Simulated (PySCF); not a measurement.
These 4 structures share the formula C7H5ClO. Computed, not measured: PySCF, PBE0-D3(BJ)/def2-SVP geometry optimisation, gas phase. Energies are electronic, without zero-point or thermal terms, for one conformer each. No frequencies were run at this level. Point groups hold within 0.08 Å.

Problem. Order them by energy at this level, lowest first, and give relative energies in kcal/mol.
A. `O=c1cccccc1Cl`
B. `[O:1]=[CH:2][c:3]1[cH:4][cH:5][c:6]([Cl:7])[cH:8][cH:9]1` with O1–C2–C3–C4 -1° (4-chlorobenzaldehyde)
C. `[O:1]=[C:2]([Cl:3])[c:4]1[cH:5][cH:6][cH:7][cH:8][cH:9]1` with O1–C2–C4–C5 -179°
D. `[O:1]=[CH:2][c:3]1[cH:4][cH:5][cH:6][c:7]([Cl:8])[cH:9]1` with O1–C2–C3–C4 0°

Solution. C (0.0), B (11.0), D (11.7), A (36.5).

Neighbours under 2.5 kcal/mol apart (O=Cc1ccc(Cl)cc1 and O=Cc1cccc(Cl)c1) can change places with a better method, another conformer or zero-point energy.

```tsv
SMILES	E (Eh)	E rel (kcal/mol)	dipole (D)	point group	A, B, C (MHz)
O=C(Cl)c1ccccc1	-804.26167	0.0	3.66	Cs	3138, 935.8, 720.9
O=Cc1ccc(Cl)cc1	-804.24409	11.0	2.11	–	5054, 693.3, 609.7
O=Cc1cccc(Cl)c1	-804.24306	11.7	1.87	Cs	3187, 811.9, 647.1
O=c1cccccc1Cl	-804.20352	36.5	4.84	Cs	2447, 1171, 792.0
```

Time and hardware: 4 timed runs behind this (PBE0-D3(BJ)/def2-SVP geometry optimisation; inputs of 14 atoms) took 46 s to 2.7 min of wall time each, on one thread of AMD EPYC 7R43 or Arm Neoverse V1 (where recorded). Some hosts were shared with other jobs.
